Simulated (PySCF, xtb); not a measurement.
Be(I)(iPr) (C3H7BeI), SMILES [CH]([Be][I])(C)C.

GFN2-xTB (xtb) at its own geometry gives an orbital gap of 4.80 eV and a dipole moment of 3.77 D.

Geometry: B3LYP-D3(BJ)/def2-SVP. The structure was generated by enumeration; whether it is a known compound was not checked. The def2 effective core potentials stand for the cores of I; spin–orbit coupling is left out. One conformer was computed; it need not be the lowest.

### Question
What does r2SCAN/def2-TZVP run with PySCF give? (Estimate from the structure and the level; the computed values follow.)

### Answer
gap 5.75 eV (levels -6.60 and -0.85 eV), dipole 0.92 D.
